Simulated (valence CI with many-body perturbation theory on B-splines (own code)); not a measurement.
E1 line list for Bk81+

Level of theory: configuration interaction combined with many-body perturbation theory (CI+MBPT): six valence electrons over a frozen Dirac-Fock core [Ne], a basis of 9 s, 9 p, 8 d, 6 f, 3 g, 1 h functions for each j, with the one-electron correlation potential Σ1 (screened to all orders), the two-electron term Σ2, the three-electron term Σ3, Breit, model QED; selected single and double excitations, second order for the rest, scaled by the run's own slope (own B-spline code, finite nucleus).

No measured spectrum was set against this ion. As an estimate, large intervals hold to a few tenths of a per cent, small ones and those within an open d or f shell to about a per cent. Among the levels kept, up to 1400 cm⁻¹ of a level comes from second order outside the variational space, and about a tenth of that is noise between levels of different J, which matters for small intervals.

Lines 151 to 177 of 177 in falling wavelength, among levels below 16317 × 10³ cm⁻¹, chosen from the strongest by gf and those to the six lowest levels. Wavelengths and rates use the calculated energies. Electric multipoles are in the length gauge with retardation, E1 and E2 with the static RPA response of the core. Weak lines are less certain than strong ones. Lines between different terms over intervals too small for the method are left out, as are lines whose strength nearly cancels. The highest levels of a list are the least certain.

Levels are named by their leading jj configuration (3d3/2^4 stands for four electrons in 3d with j = 3/2), which in mixed levels can hold well under half, so a name can repeat and another be missing. Letters in brackets count levels of one name in rising energy.

```
λ vac (nm)                               Upper                           Lower   A (s⁻¹)  log gf  Branch %
    0.7490  (3s 3p1/2^2 3p3/2^2 3d3/2) J=3 [b]  (3s^2 3p1/2^2 3p3/2 3d3/2) J=3  6.82e+12   -0.40      62.0
    0.7485      (3s^2 3p1/2 3p3/2 3d3/2^2) J=2  (3s^2 3p1/2^2 3p3/2 3d3/2) J=2  2.34e+12   -1.01      63.8
    0.7454  (3s^2 3p1/2 3p3/2^2 3d3/2) J=2 [a]      (3s^2 3p1/2^2 3p3/2^2) J=2  8.52e+09   -3.45      20.4
    0.7453  (3s 3p1/2^2 3p3/2^2 3d3/2) J=2 [b]  (3s^2 3p1/2^2 3p3/2 3d3/2) J=1  4.04e+11   -1.77       4.2
    0.7452  (3s 3p1/2^2 3p3/2^2 3d3/2) J=2 [b]  (3s^2 3p1/2^2 3p3/2 3d3/2) J=3  8.94e+12   -0.43      92.7
    0.7442  (3s 3p1/2^2 3p3/2^2 3d3/2) J=1 [c]  (3s^2 3p1/2^2 3p3/2 3d3/2) J=2  1.53e+12   -1.42      41.4
    0.7433  (3s 3p1/2^2 3p3/2^2 3d3/2) J=3 [b]  (3s^2 3p1/2^2 3p3/2 3d3/2) J=2  4.01e+12   -0.63      36.4
    0.7410  (3s^2 3p1/2 3p3/2^2 3d3/2) J=1 [b]      (3s^2 3p1/2^2 3p3/2^2) J=2  3.49e+12   -1.06      58.0
    0.7408  (3s^2 3p1/2 3p3/2^2 3d3/2) J=3 [a]      (3s^2 3p1/2^2 3p3/2^2) J=2  5.01e+11   -1.54      94.9
    0.7395  (3s 3p1/2^2 3p3/2^2 3d3/2) J=2 [b]  (3s^2 3p1/2^2 3p3/2 3d3/2) J=2  1.10e+11   -2.35       1.1
    0.7276  (3s^2 3p1/2 3p3/2^2 3d3/2) J=2 [b]      (3s^2 3p1/2^2 3p3/2^2) J=2  1.92e+12   -1.12      98.8
    0.7205  (3s^2 3p1/2 3p3/2^2 3d3/2) J=1 [c]      (3s^2 3p1/2^2 3p3/2^2) J=0  3.86e+12   -1.04       9.1
    0.7190  (3s^2 3p1/2 3p3/2^2 3d3/2) J=3 [b]      (3s^2 3p1/2^2 3p3/2^2) J=2  3.00e+13    0.21      99.9
    0.7129  (3s^2 3p1/2 3p3/2^2 3d3/2) J=2 [c]      (3s^2 3p1/2^2 3p3/2^2) J=2  4.88e+13    0.27     100.0
    0.7124  (3s^2 3p1/2 3p3/2^2 3d3/2) J=1 [d]      (3s^2 3p1/2^2 3p3/2^2) J=0  4.23e+13   -0.02      55.1
    0.7088  (3s^2 3p1/2 3p3/2^2 3d3/2) J=1 [c]      (3s^2 3p1/2^2 3p3/2^2) J=2  3.84e+13   -0.06      90.8
    0.7010  (3s^2 3p1/2 3p3/2^2 3d3/2) J=1 [d]      (3s^2 3p1/2^2 3p3/2^2) J=2  3.45e+13   -0.12      44.9
    0.6394  (3s^2 3p1/2 3p3/2^2 3d5/2) J=1 [a]      (3s^2 3p1/2^2 3p3/2^2) J=0  4.42e+10   -3.09       7.2
    0.6381  (3s^2 3p1/2 3p3/2^2 3d5/2) J=3 [a]      (3s^2 3p1/2^2 3p3/2^2) J=2  8.09e+09   -3.46      25.9
    0.6302  (3s^2 3p1/2 3p3/2^2 3d5/2) J=1 [a]      (3s^2 3p1/2^2 3p3/2^2) J=2  5.81e+09   -3.98       1.0
    0.6267  (3s^2 3p1/2 3p3/2^2 3d5/2) J=1 [b]      (3s^2 3p1/2^2 3p3/2^2) J=0  2.83e+10   -3.30       1.0
    0.6228  (3s^2 3p1/2 3p3/2^2 3d5/2) J=2 [a]      (3s^2 3p1/2^2 3p3/2^2) J=2  3.49e+08   -4.99       0.4
    0.6200  (3s^2 3p1/2 3p3/2^2 3d5/2) J=3 [b]      (3s^2 3p1/2^2 3p3/2^2) J=2  4.45e+07   -5.75       0.3
    0.6185  (3s^2 3p1/2 3p3/2^2 3d5/2) J=2 [b]      (3s^2 3p1/2^2 3p3/2^2) J=2  5.41e+09   -3.81       0.2
    0.6178  (3s^2 3p1/2 3p3/2^2 3d5/2) J=1 [b]      (3s^2 3p1/2^2 3p3/2^2) J=2  5.18e+11   -2.05      18.2
    0.6151  (3s^2 3p1/2 3p3/2^2 3d5/2) J=3 [c]      (3s^2 3p1/2^2 3p3/2^2) J=2  3.15e+10   -2.90       1.2
    0.6147  (3s^2 3p1/2 3p3/2^2 3d5/2) J=2 [c]      (3s^2 3p1/2^2 3p3/2^2) J=2  1.58e+11   -2.35       4.9
```

Cost: the calculation behind this took 7.6 min of wall time on one thread of Intel Xeon at 2.3 GHz. The host was shared with other jobs.
